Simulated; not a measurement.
Values are calculated unless marked as measured or tabulated.
The actinium anion Ac- inside a hard spherical wall (all orbitals vanish at R), configuration held at [Rn] 6d2 7s2 and not refilled when levels cross. Level of theory: scalar-relativistic Kohn-Sham, LDA (Slater exchange, VWN5 correlation), spin-polarised, spherical densities, finite nucleus; open shells are filled with parallel spins first (spin-orbit coupling, left out, can overturn this in heavy ions); Fermi nuclear charge, rms radius 5.6697 fm (a radial shooting solver on a logarithmic mesh with Libxc functionals). Eigenvalues in eV for spin up, with the zero of energy where the potential of the charges vanishes at infinity; a dash marks a level that is unbound or too diffuse for the functional's potential to be trusted. A positive occupied level is held by the wall or, in an anion where self-interaction has pushed it up, behind a barrier. The pressure on the wall is -dE/dV.

| R (bohr) | E (hartree) | kinetic (hartree) | e(6s) | e(6p) | e(7s) | e(6d) | e(7p, empty) | e(7d, empty) | pressure (GPa) |
|---|---|---|---|---|---|---|---|---|---|
| 12 | -25678.5013 | 29766.404 | -35.354 | -14.994 | 0.122 | 2.126 | 2.392 | 4.978 | 0.0618 |
| 10 | -25678.4867 | 29766.471 | -34.685 | -14.347 | 0.593 | 2.671 | 3.164 | 6.932 | 0.299 |
| 7 | -25678.3577 | 29766.982 | -31.847 | -11.668 | 3.114 | 5.162 | 7.150 | 15.044 | 5.14 |
| 5 | -25677.7630 | 29769.165 | -26.405 | -6.707 | 11.001 | 11.079 | 19.089 | 34.355 | 64.4 |
| 4 | -25676.4198 | 29774.255 | -19.750 | -0.354 | 25.175 | 19.908 | 38.707 | 61.621 | 353 |
| 2 | -25633.7758 | 29913.604 | 68.640 | 108.73 | 284.49 | 168.75 | 338.91 | 408.30 | 54400 |
| 1.5 | -25535.2063 | 30201.852 | 244.87 | 319.17 | 699.53 | 414.72 | 789.22 | 884.81 | 390000 |

Cost: 7 timed runs behind this took 0.3 to 0.35 s of wall time each (median 0.31 s), on one thread (processor not recorded).
